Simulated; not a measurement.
Consider the substitution at a C–Si bond: `CC(F)[SiH2][CH2][InH2]` + NH₃ → `N[CH2][InH2]` + `CC(F)[SiH3]`.

Calculated with an electronic-structure code (gas phase, PBE0-D4/def2-TZVP geometries, no zero-point term in ΔE). CCSD(T)/CBS adds triple-zeta CCSD(T) − MP2 to the extrapolated MP2 energy (def2 sets, frozen cores). This one scheme is used for every species. DFT in def2-TZVPP. Elements past krypton have def2 core potentials. For In outer-core shells are correlated without core-valence functions, which leaves a few kJ/mol of doubt a bond. Each species was taken in one conformer, which may not be the lowest. Close contacts that the SMILES don't draw, and that count in the energies: In···F 2.49 Å in `CC(F)[SiH2][CH2][InH2]`.

| level | ΔE (kJ/mol) |
| --- | --- |
| r2SCANh-D4 | 149.1 |
| ωB97X-V | 140.0 |
| MP2/def2-SVP | 145.8 |
| MP2/def2-QZVPP | 158.5 |

(1) What does CCSD(T)/CBS give? (Estimate.)

Largest T1 diagnostic among the species: 0.013.

Answers

(1) Computed: +154.1 kJ/mol. The listed levels differ from it by -5.0, -14.1, -8.3, 4.4 kJ/mol.

From BLYP to BHLYP (50 % exact exchange), in def2-TZVPP and without D4, ΔE moves by +12.8 kJ/mol. At CCSD(T), def2-SVP lies −16.5 kJ/mol from the extrapolated value and def2-TZVPP −6.9 kJ/mol. Leaving LDA and LC-ωPBE aside and taking each functional with its dispersion term where it has one, the values, not all of them listed here, spread over 17.4 kJ/mol, from revPBE-D4 to B97M-V. LDA lies +14.2 kJ/mol from PBE without D4.

CCSD(T)/CBS has its own doubt, a few kJ/mol and more with outer-core shells, so smaller differences from it don't rank the levels.

Wall times of runs on species here (4 to 16 atoms): revPBE-D4/def2-TZVPP single point (4 runs), 0.56 to 3 s each on 2 threads, plus one NVIDIA H100 GPU for one of the runs; PBE0-D4/def2-TZVP vibrational analysis (4 runs), 7.5 s to 3.2 min each on 2 threads, plus one NVIDIA H100 GPU for one of the runs. They ran on AMD EPYC 7R13 or Arm Neoverse V1. The hosts and some GPUs were shared with other jobs. The program was a development build.
